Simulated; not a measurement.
`NCN[SiH3]` → `NCN` + `[SiH2]`  (silylene loss)

Gas-phase electronic energies from the program, PBE0-D4/def2-TZVP geometries. CCSD(T)/CBS adds triple-zeta CCSD(T) − MP2 to the extrapolated MP2 energy (def2 sets, frozen cores). This one scheme is used for every species. Functionals use def2-TZVPP. B3LYP here is the variant with VWN-RPA as its local correlation; programs differ in this. One conformer a species, not always the lowest.

`NCN[SiH3]`:

```xyz
12

N     1.574    1.240   -0.519
C     0.589    0.672    0.377
N     0.164   -0.606   -0.124
Si   -1.421   -1.238    0.040
H     1.978    2.084   -0.132
H     1.150    1.468   -1.410
H    -0.317    1.288    0.503
H     1.060    0.602    1.368
H     0.938   -1.226   -0.307
H    -1.819   -1.626    1.427
H    -1.504   -2.452   -0.813
H    -2.394   -0.205   -0.411
```

`NCN`:

```xyz
9

N     0.577   -1.147    0.388
C    -0.085   -0.197   -0.469
N    -0.135    1.153    0.083
H     1.456   -0.757    0.708
H     0.019   -1.340    1.210
H    -1.074   -0.612   -0.709
H     0.469   -0.135   -1.410
H    -0.407    1.823   -0.627
H    -0.820    1.212    0.827
```

`[SiH2]`:

```xyz
3

Si    0.414    0.382    0.435
H    -1.087    0.129    0.340
H     0.672   -0.511   -0.775
```

Problem. Is it downhill or uphill in electronic energy at CCSD(T)/CBS, and by how much? (Estimate.)

Solution. The calculation gave: Uphill: ΔE = +67.1 kcal/mol.

Problem. What do these levels give: PBE0-D4, B3LYP-D4, ωB97X-V, ωB97M-V, PBE, PBE0, B3LYP, HF/def2-TZVPP, SCS-MP2/def2-TZVPP, CCSD/def2-TZVPP, CCSD(T)/def2-TZVPP, MP2/CBS(def2)? (An estimate is asked.)

Solution. The program gave: PBE0-D4 68.9, B3LYP-D4 66.3, ωB97X-V 69.4, ωB97M-V 66.0, PBE 64.4, PBE0 67.2, B3LYP 63.3, HF/def2-TZVPP 64.3, SCS-MP2/def2-TZVPP 68.2, CCSD/def2-TZVPP 64.6, CCSD(T)/def2-TZVPP 65.4, MP2/CBS(def2) 72.5 kcal/mol.

Largest T1 diagnostic among the species: 0.014.

In def2-TZVPP, CCSD(T) changes the Hartree–Fock value by +1.1 kcal/mol (the triples alone add +0.8 kcal/mol) and MP2 changes it by +6.5 kcal/mol. From PBE to PBE0 (25 % exact exchange), in def2-TZVPP and without D4, ΔE moves by +2.8 kcal/mol. The D4 term adds +3.1 kcal/mol with B3LYP and +1.7 kcal/mol with PBE0; it sums over pairs of atoms, weighted by their polarisabilities, and B3LYP, whose exchange is more repulsive, gets the larger term.

Wall times of runs on species here (3 to 12 atoms): PBE0-D4/def2-TZVPP single point (3 runs), 0.25 to 2.4 s each on 2 to 4 threads; B3LYP-D4/def2-TZVPP single point (3 runs), 0.3 to 3.6 s each on 2 to 4 threads; wB97X-V/def2-TZVPP single point (3 runs), 0.7 to 6 s each on 2 to 4 threads; wB97M-V/def2-TZVPP single point (3 runs), 0.85 to 8.5 s each on 2 to 4 threads; PBE0-D4/def2-TZVP vibrational analysis (2 runs), 0.9 to 65 s each on 2 threads; CCSD(T)/def2-TZVPP single point (3 runs), 0.35 to 92 s each on 2 to 4 threads. They ran on Arm Neoverse V1 or Arm Neoverse V2 (where recorded). Some hosts were shared with other jobs. The program was a development build.
